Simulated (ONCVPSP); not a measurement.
U (Z = 92): ONCV pseudisation with PBE, scalar-relativistic reference atom.

ONCVPSP 4.0.1 was run on this input:

```
# ATOM AND REFERENCE CONFIGURATION
# atsym  z   nc   nv     iexc    psfile
  U 92.00   14    3        4      upf
#
#   n    l    f
    1    0    2.00
    2    0    2.00
    2    1    6.00
    3    0    2.00
    3    1    6.00
    3    2   10.00
    4    0    2.00
    4    1    6.00
    4    2   10.00
    4    3   14.00
    5    0    2.00
    5    1    6.00
    5    2   10.00
    6    0    2.00
    5    3    3.00
    6    1    6.00
    6    2    1.00
#
# PSEUDOPOTENTIAL AND OPTIMIZATION
# lmax
    3
#
#   l,   rc,      ep,       ncon, nbas, qcut
    0    4.30    0.08    3    7    1.90
    1    1.70    0.00    4    8    3.90
    2    4.00    0.00    4    9    3.70
    3    1.40    0.00    4    8    7.70
#
# LOCAL POTENTIAL
# lloc, lpopt,  rc(5),   dvloc0
    3    5    1.40    0.00
#
# VANDERBILT-KLEINMAN-BYLANDER PROJECTORs
# l, nproj, debl
    0    2    1.50
    1    2    3.90
    2    2    1.10
    3    0    1.60
#
# MODEL CORE CHARGE
# icmod, fcfact, rcfact
    4    0.35    0.00
#
# LOG DERIVATIVE ANALYSIS
# epsh1, epsh2, depsh
   -3.00    5.00    0.02
#
# OUTPUT GRID
# rlmax, drl
    6.00    0.01
#
# TEST CONFIGURATIONS
# ncnf
    4
# nvcnf
#   n    l    f
    4
    5    3    3.00
    6    1    6.00
    6    2    1.00
    7    0    2.00
#
    4
    5    3    3.00
    6    1    6.00
    6    2    1.00
    7    0    1.00
#
    3
    5    3    3.00
    6    1    6.00
    6    2    0.00
#
    5
    5    3    3.00
    6    1    6.00
    6    2    0.00
    7    0    2.00
    7    1    1.00
#
```

Command:

```bash
oncvpsp.x < U.dat > U.out
```

Output (shortened: citation, most of the input echo, consistency checks and plot data are left out):

```
ONCVPSP  (Optimized Norm-Conservinng Vanderbilt PSeudopotential)
scalar-relativistic version 4.0.1

#   n    l    f        energy (Ha)
    1    0    2.00    -4.2674810E+03
    2    0    2.00    -7.9829342E+02
    2    1    6.00    -6.6279874E+02
    3    0    2.00    -2.0191316E+02
    3    1    6.00    -1.6432169E+02
    3    2   10.00    -1.3183442E+02
    4    0    2.00    -5.1814525E+01
    4    1    6.00    -3.9542357E+01
    4    2   10.00    -2.7230029E+01
    4    3   14.00    -1.4179679E+01
    5    0    2.00    -1.1883045E+01
    5    1    6.00    -8.0952032E+00
    5    2   10.00    -4.1175104E+00
    6    0    2.00    -2.2401646E+00
    5    3    3.00    -6.0026365E-01
    6    1    6.00    -1.3331764E+00
    6    2    1.00    -5.2111479E-01

Reference configufation results
  iterations    24
  all-electron total energy (Ha)   -2.79783721D+04

Begin loop to  construct optimized pseudo wave functions
and semi-local pseudopoentials for all angular momenta

WARNING wellstate: localized bound state found for n= 7 l= 0
WARNING this state with energy -0.54784072
WARNING will be used for the first projector

   Wellstate for l =  0  n = 10
     eigenvalue =   0.9522
     asymptotic potential =   1.4522
     half-point radius =  7.4929

Calculating optimized projector #   1

 for l=   0

    Fraction of norm inside rc  0.775992
    Optimizing pswf for qcut=   1.90 a_B^-1,  ecut=   1.81 Ha
    Residual kinetic energy error=  1.74D-04 Ha

    Energy error per electron        Cutoff
         Ha          eV             Ha
         0.01000     0.27211        0.78
         0.00100     0.02721        1.46
         0.00010     0.00272        2.40
         0.00001     0.00027        8.53

Calculating optimized projector #   2

 for l=   0

    Fraction of norm inside rc  0.216000
    Optimizing pswf for qcut=   1.90 a_B^-1,  ecut=   1.81 Ha
    Residual kinetic energy error=  6.77D-02 Ha

    Energy error per electron        Cutoff
         Ha          eV             Ha
         0.01000     0.27211        4.33
         0.00100     0.02721       10.23
         0.00010     0.00272       18.71
         0.00001     0.00027       39.88

   Wellstate for l =  1  n =  9
     eigenvalue =   2.5668
     asymptotic potential =   3.0668
     half-point radius =  3.8858

Calculating optimized projector #   1

 for l=   1

    Fraction of norm inside rc  0.462418
    Optimizing pswf for qcut=   3.90 a_B^-1,  ecut=   7.60 Ha
    Residual kinetic energy error=  1.86D-02 Ha

    Energy error per electron        Cutoff
         Ha          eV             Ha
         0.01000     0.27211        9.52
         0.00100     0.02721       56.39
         0.00010     0.00272       69.69
         0.00001     0.00027       87.32

Calculating optimized projector #   2

 for l=   1

    Fraction of norm inside rc  0.045216
    Optimizing pswf for qcut=   3.90 a_B^-1,  ecut=   7.60 Ha
    Residual kinetic energy error=  3.21D-02 Ha

    Energy error per electron        Cutoff
         Ha          eV             Ha
         0.01000     0.27211       10.31
         0.00100     0.02721       26.07
         0.00010     0.00272       64.65
         0.00001     0.00027       96.36

   Wellstate for l =  2  n =  9
     eigenvalue =   0.5789
     asymptotic potential =   1.0789
     half-point radius =  8.7992

Calculating optimized projector #   1

 for l=   2

    Fraction of norm inside rc  0.886790
    Optimizing pswf for qcut=   3.70 a_B^-1,  ecut=   6.85 Ha
    Residual kinetic energy error=  4.89D-07 Ha

    Energy error per electron        Cutoff
         Ha          eV             Ha
         0.01000     0.27211        3.33
         0.00100     0.02721        4.47
         0.00010     0.00272        5.23
         0.00001     0.00027        6.03

Calculating optimized projector #   2

 for l=   2

    Fraction of norm inside rc  0.195185
    Optimizing pswf for qcut=   3.70 a_B^-1,  ecut=   6.85 Ha
    Residual kinetic energy error=  4.33D-06 Ha

    Energy error per electron        Cutoff
         Ha          eV             Ha
         0.01000     0.27211        3.68
         0.00100     0.02721        4.84
         0.00010     0.00272        5.77
         0.00001     0.00027        7.02

Calculating optimized projector #   1

 for l=   3

    Fraction of norm inside rc  0.557094
    Optimizing pswf for qcut=   7.71 a_B^-1,  ecut=  29.71 Ha
    Residual kinetic energy error=  2.34D-02 Ha

    Energy error per electron        Cutoff
         Ha          eV             Ha
         0.01000     0.27211       42.32
         0.00100     0.02721      125.84
         0.00010     0.00272      145.16
         0.00001     0.00027      211.74

Construct Vanderbilt / Kleinmman-Bylander projectors

B matrix Hermiticity error, ll=   0
   1   2    5.3882E-05

  Orthonormal projector coefficients  1.0982E+01  9.7050E-01

B matrix Hermiticity error, ll=   1
   1   2    3.7762E-04

  Orthonormal projector coefficients  1.2653E+01  2.1456E+00

B matrix Hermiticity error, ll=   2
   1   2    4.4776E-05

  Orthonormal projector coefficients  1.7207E+01  1.2636E+00

Model core correction analysis
  based on d2Exc/dn_idn_j

d2excae - all-electron derivatives

   -1.541132D-02   -1.320248D-02   -7.349991D-03
   -1.320220D-02   -2.050482D-02   -1.343293D-02
   -7.349566D-03   -1.343267D-02   -2.270525D-02

d2excps - pseudofunction derivatives with no core correction

   -3.937381D-02   -2.168697D-02   -9.273559D-03
   -2.168868D-02   -2.460426D-02   -1.489723D-02
   -9.273331D-03   -1.489663D-02   -2.438469D-02

rms 2nd derivative error    9.125801E-03

rmatch, rhocmatch    1.3608    3.2083

Coarse scan for minimum error
  matrix elements: rms 2nd-derivative errors (mHa)
  column index : amplitude prefactor to rhocmatch
  row index : scale prefactor to rmatch

         1.500  2.000  2.500  3.000  3.500  4.000  4.500  5.000  5.500  6.000

  1.0    7.590  7.123  6.755  6.461  6.214  5.998  5.802  5.621  5.451  5.291
  1.1    7.121  6.562  6.110  5.736  5.416  5.133  4.878  4.645  4.431  4.231
  1.2    6.655  6.009  5.480  5.036  4.653  4.316  4.012  3.737  3.484  3.251
  1.3    6.198  5.472  4.873  4.368  3.933  3.549  3.206  2.897  2.616  2.360
  1.4    5.755  4.956  4.298  3.746  3.275  2.867  2.512  2.205  1.942  1.721
  1.5    5.332  4.477  3.785  3.221  2.764  2.399  2.122  1.930  1.820  1.785
  1.6    4.948  4.073  3.403  2.909  2.570  2.375  2.306  2.336  2.439  2.590
  1.7    4.636  3.808  3.253  2.937  2.820  2.854  2.990  3.186  3.413  3.655
  1.8    4.435  3.738  3.384  3.299  3.396  3.600  3.857  4.137  4.420  4.699
  1.9    4.368  3.867  3.740  3.851  4.092  4.390  4.707  5.022  5.326  5.615

Nelder-Mead iteration
 converged in  24 steps
amplitude prefactor, scale prefactor
   19.5720    1.1841

Optimized Teter model core charge

d2excps - pseudofunction derivatives with core correction

   -1.552547D-02   -1.318747D-02   -7.853023D-03
   -1.318722D-02   -1.958519D-02   -1.394760D-02
   -7.852515D-03   -1.394704D-02   -2.400901D-02

rms 2nd derivative error    6.319681E-04

Pseudoatom total energy  -34.621508

Diagnostic tests using Vanderbilt-Kleinman-Bylander pseudopotentials
  1 or more projectors used as specified by nproj input data

   l    rcore       rmatch      e in        delta e   norm test  slope test

   0   4.3171426   4.4482204  -0.5478407   0.0000133   1.0000431   1.0001019
   0   4.3171426   4.4482204   0.9521593   0.0002013   1.0002757   1.0002757

   1   1.7080846   1.7599458  -1.3331764  -0.0000059   1.0000774   1.0001117
   1   1.7080846   1.7599458   2.5668236   0.0000155   1.0009079   1.0009079

   2   4.0180989   4.1400971  -0.5211148  -0.0000002   1.0000283   1.0000316
   2   4.0180989   4.1400971   0.5788852   0.0000030   1.0000763   1.0000763

   3   1.4020904   1.4446609  -0.6002636   0.0000216   1.0000094   0.9999575

 Testing for bound ghosts
   n   l    E NL Schr. Eq   E Basis Diag.   E Cutoff

       0                       -3.490654     10.13  WARNING - GHOST(-)
   1   0       -0.547827       -0.545847     10.13

   2   1       -1.333182       -1.332400    103.32

   3   2       -0.521115       -0.520538     27.54

 Testing for highly-localized positive-energy ghosts
       l    <radius>/rc     E Basis Diag.   E Cutoff

       0        0.819129        0.830512     10.13  WARNING - GHOST(+)

       1        0.377835        3.903323    103.32  WARNING - GHOST(+)

       2        0.957453       13.944783     27.54  WARNING - GHOST(+)

Test configuration 0

   n   l     f        eae           eps        diff
   1   0  2.0000-4267.48099150
   2   0  2.0000 -798.29341720
   2   1  6.0000 -662.79873955
   3   0  2.0000 -201.91315867
   3   1  6.0000 -164.32168918
   3   2 10.0000 -131.83442462
   4   0  2.0000  -51.81452513
   4   1  6.0000  -39.54235726
   4   2 10.0000  -27.23002865
   4   3 14.0000  -14.17967858
   5   0  2.0000  -11.88304480
   5   1  6.0000   -8.09520317
   5   2 10.0000   -4.11751043
   6   0  2.0000   -2.24016461
   5   3  3.0000   -0.60026365   -0.60024202    2.16D-05
   6   1  6.0000   -1.33317638   -1.33318223   -5.85D-06
   6   2  1.0000   -0.52111479   -0.52111497   -1.84D-07

    Total energies and differences
      AE_ref= -2.79783721D+04  AE_tst= -2.79783721D+04  dif=  0.00D+00
      PS_ref= -3.46215081D+01  PS_tst= -3.46215081D+01  dif= -4.26D-14
      PSP excitation error=  4.26D-14

Test configuration 1

   n   l     f        eae           eps        diff
   1   0  2.0000-4266.99739060
   2   0  2.0000 -797.81210092
   2   1  6.0000 -662.31737987
   3   0  2.0000 -201.43285150
   3   1  6.0000 -163.84138161
   3   2 10.0000 -131.35414117
   4   0  2.0000  -51.33406810
   4   1  6.0000  -39.06190904
   4   2 10.0000  -26.74963220
   4   3 14.0000  -13.69938642
   5   0  2.0000  -11.40296255
   5   1  6.0000   -7.61509105
   5   2 10.0000   -3.63739644
   6   0  2.0000   -1.75877753
   5   3  3.0000   -0.12281280   -0.12527066   -2.46D-03
   6   1  6.0000   -0.85401921   -0.85470249   -6.83D-04
   6   2  1.0000   -0.08546533   -0.08578129   -3.16D-04
   7   0  2.0000   -0.15559177   -0.15474757    8.44D-04

    Total energies and differences
      AE_ref= -2.79783721D+04  AE_tst= -2.79790613D+04  dif= -6.89D-01
      PS_ref= -3.46215081D+01  PS_tst= -3.53085566D+01  dif= -6.87D-01
      PSP excitation error= -2.16D-03

Test configuration 2

   n   l     f        eae           eps        diff
   1   0  2.0000-4267.22104313
   2   0  2.0000 -798.03478132
   2   1  6.0000 -662.54008018
   3   0  2.0000 -201.65515105
   3   1  6.0000 -164.06368288
   3   2 10.0000 -131.57642469
   4   0  2.0000  -51.55645930
   4   1  6.0000  -39.28430099
   4   2 10.0000  -26.97200460
   4   3 14.0000  -13.92171809
   5   0  2.0000  -11.62527633
   5   1  6.0000   -7.83744214
   5   2 10.0000   -3.85978547
   6   0  2.0000   -1.98209116
   5   3  3.0000   -0.34461621   -0.34490150   -2.85D-04
   6   1  6.0000   -1.07717929   -1.07639213    7.87D-04
   6   2  1.0000   -0.28935521   -0.28870130    6.54D-04
   7   0  1.0000   -0.34140755   -0.33973640    1.67D-03

    Total energies and differences
      AE_ref= -2.79783721D+04  AE_tst= -2.79788149D+04  dif= -4.43D-01
      PS_ref= -3.46215081D+01  PS_tst= -3.50632965D+01  dif= -4.42D-01
      PSP excitation error= -9.66D-04

Test configuration 3

   n   l     f        eae           eps        diff
   1   0  2.0000-4267.83523048
   2   0  2.0000 -798.64864824
   2   1  6.0000 -663.15400543
   3   0  2.0000 -202.26631960
   3   1  6.0000 -164.67481862
   3   2 10.0000 -132.18786872
   4   0  2.0000  -52.16714826
   4   1  6.0000  -39.89494555
   4   2 10.0000  -27.58261465
   4   3 14.0000  -14.53207999
   5   0  2.0000  -12.23445595
   5   1  6.0000   -8.44657538
   5   2 10.0000   -4.46929413
   6   0  2.0000   -2.59001850
   5   3  3.0000   -0.94507868   -0.94266833    2.41D-03
   6   1  6.0000   -1.67247671   -1.67155979    9.17D-04

    Total energies and differences
      AE_ref= -2.79783721D+04  AE_tst= -2.79777053D+04  dif=  6.67D-01
      PS_ref= -3.46215081D+01  PS_tst= -3.39551075D+01  dif=  6.66D-01
      PSP excitation error=  4.41D-04

Test configuration 4

   n   l     f        eae           eps        diff
   1   0  2.0000-4267.08626848
   2   0  2.0000 -797.90237580
   2   1  6.0000 -662.40764772
   3   0  2.0000 -201.52212405
   3   1  6.0000 -163.93063803
   3   2 10.0000 -131.44360513
   4   0  2.0000  -51.42324864
   4   1  6.0000  -39.15111010
   4   2 10.0000  -26.83886988
   4   3 14.0000  -13.78851933
   5   0  2.0000  -11.49213075
   5   1  6.0000   -7.70445964
   5   2 10.0000   -3.72754006
   6   0  2.0000   -1.85090677
   5   3  3.0000   -0.21096210   -0.20955392    1.41D-03
   6   1  6.0000   -0.94132370   -0.93924326    2.08D-03
   7   0  2.0000   -0.20150510   -0.19996872    1.54D-03
   7   1  1.0000   -0.07196146   -0.07259182   -6.30D-04

    Total energies and differences
      AE_ref= -2.79783721D+04  AE_tst= -2.79790028D+04  dif= -6.31D-01
      PS_ref= -3.46215081D+01  PS_tst= -3.52516893D+01  dif= -6.30D-01
      PSP excitation error= -4.52D-04
```

The run took about 7.2 s on one core of a shared server CPU.
